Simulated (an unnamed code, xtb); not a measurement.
Final energies of BH3N (drawn as [BH]N), multiplicity 2 in kcal/mol relative to the start "every atom displaced at random, sigma 0.40 A", each level at its own relaxed geometry (xtb for GFN2-xTB, else the unnamed code in def2-TZVP; correlated levels with the program's default frozen cores; the unnamed code runs unrestricted). A star marks a level that ends at another structure (bonds, symmetry or shape) than CCSD(T). A few starts can't show that the lowest structure is among them.

GFN2-xTB has no spin polarisation.

The structure taken as zero, at frozen-core CCSD(T)/def2-TZVP:

```xyz
5

B      0.8539    -0.3811    -0.0741
N     -0.4955    -0.0974     0.0410
H      1.7153     0.4450    -0.1411
H     -0.8668     0.8444     0.0769
H     -1.2067    -0.8110     0.0973
```
Charge 0, spin multiplicity 2.

| start | ends at CCSD(T) as | GFN2-xTB | HF | MP2 | CCSD(T) |
|---|---|---|---|---|---|
| every atom displaced at random, sigma 0.40 A | same bonds (Cs) | 0.0 | 0.0 | 0.0 | 0.0 |
| positions of B1 and N2 exchanged | B[NH] (Cs) | -10.4 | 6.3* | 16.0 | … |

Problem. Estimate the withheld CCSD(T) energies.

Solution. 
- positions of B1 and N2 exchanged, CCSD(T): 9.5

* positions of B1 and N2 exchanged, HF: B[NH] (Cs); against CCSD(T): B–N 1.39 against 1.34 Å; sorted bond angles differing by up to 28°; H–B–N–H torsions 92/93° against 0/180°, perhaps another electronic state.
